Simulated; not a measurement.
Reactions of CH4BFO (`OBCF`).

Computed with an electronic-structure code on PBE0-D4/def2-TZVP structures; ΔE is electronic, products minus reactants. CCSD(T)/CBS adds triple-zeta CCSD(T) − MP2 to the extrapolated MP2 energy (def2 sets, frozen cores). This one scheme is used for every species. DFT in def2-TZVPP. Elements past krypton have def2 core potentials. For Ge, Sn outer-core shells are correlated without core-valence functions, which leaves a few kJ/mol of doubt a bond. Scalar relativity is left out up to krypton. One conformer a species, not always the lowest.

| reaction | MP2/CBS(def2) (kJ/mol) | ωB97M-V (kJ/mol) | CCSD(T)/CBS(def2) (kJ/mol) |
| --- | --- | --- | --- |
| `OBCF` + `CBN` → `CBNCF` + `BO` | 33 | 36 | 34 |
| `OBCF` + `CC(=N)S` → `CC(=N)SBO` + `CF` | -76 | -65 | -70 |
| `OBCF` + `[NH2][SnH3]` → `FC[NH][SnH3]` + `BO` | 23 | 25 | 24 |
| `OBCF` + `OCF` → `OBOCF` + `CF` | -135 | -131 | -133 |
| `OBCF` + `[AlH2][GeH3]` → `FC[BH][GeH2][AlH2]` + H₂O | 128 | 143 | 130 |
| `OBCF` + `C[SiH2][SnH2][F]` → `C[SiH2]BO` + `F[CH2][SnH2][F]` | 91 | 90 | 87 |
| `OBCF` + `BC[SiH2]Cl` → `BC[SiH2]BO` + `FCCl` | 185 | 178 | 176 |
| `OBCF` + `O[SiH2]N[SiH](O)Cl` → `OBN[SiH2]O` + `O[SiH](Cl)CF` | -14 | -14 | -15 |
| `OBCF` + `CF` → `FCBCF` + H₂O | 134 | 134 | 133 |
| `OBCF` + H₂O → `OBO` + `CF` | -140 | -140 | -138 |

Largest T1 diagnostic: 0.014, for `CC(=N)SBO`.

Wall times of runs on species here: CCSD(T)/def2-TZVPP single point (25 runs), 0.3 s to 7.1 min each. They ran on 2 to 4 threads of various AMD EPYC and Arm Neoverse processors (where recorded), plus one NVIDIA H100 GPU for one of the runs. Some shared hosts and GPUs; development build.
